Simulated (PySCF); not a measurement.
# Basis-set dependence of AtSe at PBE0

PySCF, UKS reference; doublet, unpaired electrons π ↑; De to At + Se without counterpoise correction.

```tsv
basis	relativity	functions	Re (Å)	ωe (cm⁻¹)	De (eV)	μ (D)
cc-pVDZ-PP	scalar-relativistic core potentials	46	2.560	241	2.02	-1.01
def2-SVP	scalar-relativistic core potentials	58	2.562	241	2.05	-1.10
def2-TZVPP	scalar-relativistic core potentials	98	2.532	247	2.18	-1.12
```

Question: How does each smaller set differ from the one with most functions, def2-TZVPP?

Answer: cc-pVDZ-PP: +2.8 pm, -2.4 % in ωe, -0.16 eV in De; def2-SVP: +3.0 pm, -2.4 % in ωe, -0.13 eV in De. All at PBE0; the set with most functions is neither the basis-set limit nor always the best.

A positive dipole means At(−)Se(+). Spin–orbit coupling is left out, which matters for elements this heavy, above all for dissociation energies. The state was picked by a PBE0 search and need not be the measured ground state.
